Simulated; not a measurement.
Reactions of CdH4N2 (`[NH2][Cd][NH2]`).

Program: an electronic-structure code. Geometries: PBE0-D4/def2-TZVP. ΔE: electronic, gas phase. CCSD(T)/CBS is the MP2 limit (def2-TZVPP, def2-QZVPP) plus CCSD(T) − MP2 in def2-TZVPP, frozen cores. This one scheme is used for every species, atoms too. Open shells (•) are unrestricted, without spin–orbit coupling. def2 core potentials past Kr. For Br, Cd outer-core shells are correlated without core-valence functions, so the limit isn't a true one: a few kJ/mol of doubt a bond, and 10 to 20 or more in all where bonds break to atoms. Scalar relativity is left out up to krypton. One conformer a species, not always the lowest.

Order these by ΔE at CCSD(T)/CBS, lowest first. (Best estimate.)
A. `[NH2][Cd][NH2]` + CH₃SH → `C[S][Cd][NH2]` + NH₃
B. `[NH2][Cd][NH2]` + HBr → `[NH2][Cd][Br]` + NH₃
C. `[NH2][Cd][NH2]` + HCl → `[NH2][Cd][Cl]` + NH₃
D. `[NH2][Cd][NH2]` → Cd (atom) + 4 H• + 2 N•
E. `[NH2][Cd][NH2]` + silanol → `[NH2][Cd][O][SiH3]` + NH₃
F. `[NH2][Cd][NH2]` + CH₃OH → `C[O][Cd][NH2]` + NH₃

B (-1.65 eV), C (-1.40 eV), A (-0.94 eV), E (-0.45 eV), F (-0.09 eV), D (+19.73 eV).

Largest T1 diagnostic: 0.016, for `C[O][Cd][NH2]`.

Wall times of runs on species here (2 to 9 atoms): PBE0-D4/def2-TZVPP single point (12 runs), 0.2 to 2.8 s each; PBE0-D4/def2-TZVP vibrational analysis (12 runs), 1.5 s to 1.7 min each. They ran on 2 to 4 threads of various AMD EPYC, Arm Neoverse and Intel Xeon processors (where recorded). Some hosts were shared, and the program was a development build.
